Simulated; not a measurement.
Reaction (formal exchange of groups at the Si–C bond): `C[AsH]C[SiH3]` + `CO[SiH](N)O` → `CO[Si](N)(O)[SiH3]` + `C[AsH]C`

Gas-phase electronic energies from the program, PBE0-D4/def2-TZVP geometries. CCSD(T)/CBS adds triple-zeta CCSD(T) − MP2 to the extrapolated MP2 energy (def2 sets, frozen cores). Functionals use def2-TZVPP. B3LYP here is the variant with VWN-RPA as its local correlation; programs differ in this. For As outer-core shells are correlated without core-valence functions, which leaves a few kJ/mol of doubt a bond. Scalar relativity is left out up to krypton. Each species was taken in one conformer, which may not be the lowest.

```csv
level,ΔE (kJ/mol),difference from CCSD(T)/CBS
PBE-D4,-9.3,-17.7
r2SCAN-D4,-0.2,-8.6
PBE0-D4,-3.7,-12.1
B3LYP-D4,0.9,-7.5
ωB97X-V,3.2,-5.2
ωB97M-V,9.4,1.0
B2PLYP,7.5,-0.9
PBE,-7.9,-16.3
r2SCAN,0.4,-8.0
PBE0,-2.2,-10.6
B3LYP,2.9,-5.5
HF/def2-TZVPP,15.9,7.5
MP2/def2-TZVPP,15.2,6.8
SCS-MP2/def2-TZVPP,15.2,6.8
CCSD/def2-TZVPP,9.2,0.8
CCSD(T)/def2-TZVPP,8.0,-0.4
HF/def2-QZVPP,16.6,8.2
MP2/def2-QZVPP,15.7,7.3
SCS-MP2/def2-QZVPP,15.6,7.2
HF/CBS(def2),16.7,8.3
MP2/CBS(def2),15.7,7.3
CCSD/CBS(def2),9.7,1.3
CCSD(T)/CBS,8.4,0
```

Largest T1 diagnostic among the species: 0.012.

From PBE to PBE0 (25 % exact exchange), in def2-TZVPP and without D4, ΔE moves by +5.7 kJ/mol.

CCSD(T)/CBS has its own doubt, a few kJ/mol and more with outer-core shells, so smaller differences from it don't rank the levels.

Wall times of runs on species here (10 to 15 atoms): PBE-D4/def2-TZVPP single point (4 runs), 2.7 to 7 s each on 2 to 4 threads, plus one NVIDIA H100 GPU for one of the runs; CCSD(T)/def2-TZVPP single point (4 runs), 18 s to 4.1 min each on 2 to 4 threads, plus one NVIDIA H100 GPU for one of the runs. They ran on various AMD EPYC and Arm Neoverse processors (where recorded). Some hosts and some GPUs were shared, and the program was a development build.
